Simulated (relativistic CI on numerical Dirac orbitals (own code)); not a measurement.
**Sensitivity of the levels of Lv60+ to α and to the nuclear radius**

Method of calculation: Dirac-Coulomb-Breit CI, KLI orbitals optimised for each configuration, derivatives by finite differences, unscaled Slater integrals, QED left out (own radial code, finite nucleus).

CI space (outside the closed core [Ar] 3d10 4p6): 4s2 4d10 4f10, 4s2 4d9 4f11, 4s2 4d10 4f8 5s2, 4s 4d10 4f11, 4d10 4f12. Levels of other configurations are missing.

With x = (α/α₀)² − 1 an excitation energy changes as ω = ω₀ + qx; K = 2q/ω₀ is the relative enhancement. Terms are leading LS components, so labels can repeat. The field-shift factor is F = δν/δ⟨r²⟩ for the transition from the lowest level.

Lowest level 4s2 4d10 4f10 5I_8.

| Level | ω₀ (cm⁻¹) | q (cm⁻¹) | K | F (GHz/fm²) |
| --- | --- | --- | --- | --- |
| 4s2 4d10 4f10 3G_5 | 75792 | 4864 | 0.128 | 8.35 |
| 4s2 4d10 4f10 3D_2 | 87041 | 5323 | 0.122 | 8.92 |
| 4s2 4d10 4f10 3H_6 | 131515 | 15470 | 0.235 | 18.9 |
| 4s2 4d10 4f10 3F_4 | 150041 | 15370 | 0.205 | 20.1 |
| 4s2 4d10 4f10 3F_4 | 156939 | 11430 | 0.146 | 19 |
| 4s2 4d10 4f10 1D_2 | 221904 | 23680 | 0.213 | 30.4 |
| 4s2 4d10 4f10 3P_0 | 338566 | 39060 | 0.231 | 48.7 |
| 4s2 4d10 4f10 5I_7 | 370564 | 358800 | 1.94 | 192 |
| 4s2 4d10 4f10 5I_8 | 404630 | 347600 | 1.72 | 191 |
| 4s2 4d10 4f10 5F_5 | 441967 | 364700 | 1.65 | 201 |
| 4s2 4d10 4f10 3G_4 | 444614 | 361600 | 1.63 | 199 |
| 4s2 4d10 4f10 3L_9 | 449223 | 344000 | 1.53 | 195 |
| 4s2 4d10 4f10 3H_6 | 450123 | 361300 | 1.61 | 201 |
| 4s2 4d10 4f10 5F_3 | 459226 | 362900 | 1.58 | 201 |
| 4s2 4d10 4f10 3D_1 | 460286 | 362300 | 1.57 | 201 |
| 4s2 4d10 4f10 5S_2 | 461094 | 362400 | 1.57 | 201 |
| 4s2 4d10 4f10 3I_7 | 481882 | 354100 | 1.47 | 202 |
| 4s2 4d10 4f10 3M_10 | 483557 | 342100 | 1.42 | 199 |
| 4s2 4d10 4f10 5G_5 | 486708 | 370500 | 1.52 | 208 |
| 4s2 4d10 4f10 5D_4 | 501586 | 361500 | 1.44 | 205 |
| 4s2 4d10 4f10 3F_3 | 503911 | 365600 | 1.45 | 207 |
| 4s2 4d10 4f10 1I_6 | 517197 | 356300 | 1.38 | 206 |
| 4s2 4d10 4f10 3G_5 | 525017 | 357500 | 1.36 | 206 |

At this charge energies of transitions that change n are usually good to better than 1 %, and those within a shell (Δn = 0) to a few per cent.
